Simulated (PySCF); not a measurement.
Two-component Hartree-Fock for Es⁷⁷⁺ (einsteinium, charge +77)

Start: [Ar] 3d4; 3d3/2 filled at m_j = -3/2, -1/2, +1/2, +3/2. Calculated with PySCF 2.14 in an uncontracted even-tempered set (15 s from 31 bohr⁻², ratio 2.8; 13 p from 40 bohr⁻², ratio 2.8; 8 d from 40 bohr⁻², ratio 2.8; 3 f from 130 bohr⁻², ratio 3): generalised Hartree-Fock with the X2C-1e Hamiltonian and a Gaussian nucleus; one run each with spin-orbit coupling (SO) switched off, then screened by Boettger's factors.

| spinor shell | electrons | ε, spin-free (eV) | ε, screened SO (eV) | weight of nominal j (screened SO) | rms radius, screened SO (bohr) |
| --- | --- | --- | --- | --- | --- |
| 1s1/2 | 2 | -145781.8 | -145638.9 | 1.000 | 0.0136 |
| 2s1/2 | 2 | -33257.1 | -33202.9 | 1.000 | 0.0549 |
| 2p1/2 | 2 | -28148.5 | -32349.9 | 1.000 | 0.0456 |
| 3s1/2 | 2 | -12680.1 | -12662.6 | 1.000 | 0.137 |
| 3p1/2 | 2 | -11220.8 | -12333.9 | 1.000 | 0.129 |
| 3p3/2 | 4 | -11220.8 | -10826.1 | 1.000 | 0.148 |
| 3d3/2 | 4 | -10260.1 | -10410.5 | 1.000 | 0.125 |

Task: Where does 2p3/2 lie, and what is the 2p spin-orbit splitting (screened SO)?

Result: At -26717.4 eV, 5632.5 eV above 2p1/2.

```
   quantity     spin-free   screened SO
E (hartree)  -26858.98792  -27019.67596
        M_J             0             0
       ⟨J²⟩         4.000         0.000
       ⟨L²⟩         6.000         2.631
       ⟨S²⟩         6.000         2.631
```

Breit and QED terms are absent; they matter most for the inner s and p1/2 levels.

Densities and radii are taken from the X2C orbitals without a picture-change correction, which distorts them close to the nucleus.

Without spin-orbit coupling the j labels of p, d and f shells carry no meaning; the spin-free column gives the mean over the occupied spinors of each nl shell, and its ⟨J²⟩ belongs to a mixture of degenerate components.

Cost: of two timed runs behind this, the shorter took 7.8 s of wall time and the longer 15 s, on one thread of Arm Neoverse N1. The hosts were shared, so the times are rough. Work shared with other runs, such as the integrals, isn't counted.
